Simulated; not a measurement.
Values are calculated unless marked as measured or tabulated.
Th45+, 45 electrons, occupied as [Kr] 4d9.

Code: a radial shooting solver on a logarithmic mesh with Libxc functionals. Model: scalar-relativistic Kohn-Sham, LDA (Slater exchange, VWN5 correlation), spin-polarised, spherical densities, finite nucleus; open shells are filled with parallel spins first (spin-orbit coupling, left out, can overturn this in heavy ions); Fermi nuclear charge, rms radius 5.7848 fm.

Energy parts (hartree):
| part | energy |
|---|---|
| total | -25108.4264 |
| kinetic | 29434.8533 |
| electron-nucleus | -59805.9683 |
| Hartree | 5617.4034 |
| exchange-correlation | -354.7148 |

Orbitals (lengths in bohr, moments of r in powers of bohr; r(max) is where P^2 peaks; r(90%) holds 90 % of the orbital's charge):
orbital	occ.	eigenvalue (hartree)	r(90%)	<r^4>	r(max)
1s up	1	-4111.613	0.0261	2.207e-07	0.008461
1s down	1	-4111.611	0.0261	2.206e-07	0.008461
2s up	1	-824.1904	0.0925	0.00003053	0.05000
2s down	1	-824.1417	0.0925	0.00003053	0.05000
2p up	3	-702.7870	0.0897	0.00002715	0.04244
2p down	3	-702.7444	0.0897	0.00002715	0.04244
3s up	1	-262.1376	0.223	0.001045	0.1410
3s down	1	-262.1052	0.223	0.001044	0.1410
3p up	3	-228.0752	0.232	0.001208	0.1430
3p down	3	-228.0406	0.232	0.001207	0.1430
3d up	5	-197.8441	0.217	0.0009140	0.1166
3d down	5	-197.7997	0.217	0.0009136	0.1166
4s up	1	-114.0746	0.441	0.01660	0.3037
4s down	1	-113.9746	0.442	0.01660	0.3037
4p up	3	-101.8880	0.467	0.02069	0.3192
4p down	3	-101.7903	0.468	0.02071	0.3192
4d up	5	-90.01564	0.477	0.02194	0.3151
4d down	4	-89.91724	0.477	0.02197	0.3151

The highest occupied level is 4d down at -2446.8 eV. The spin density at the nucleus is -22.96 e/bohr^3 (1s -4.51, 2s -19.26, 3s -4.34, 4s 5.16). For comparison, the ionisation energy in NIST's Atomic Spectra Database is 2455 eV (theoretical). In exact Kohn-Sham theory the highest level is minus the ionisation energy, but local and semilocal functionals leave it too shallow, through self-interaction and a potential that decays too fast; potentials with the right tail come closer. The density falls to 0.001 e/bohr^3 at r = 0.92 bohr. Spin moment in Bohr magnetons: 1. Summed over all electrons, <r^2> = 2.528 bohr^2, which gives a Langevin (diamagnetic) susceptibility term of -2 x 10^-6 cm^3/mol.

Timing: the run behind this needed 0.18 s of wall time on one thread (processor not recorded).
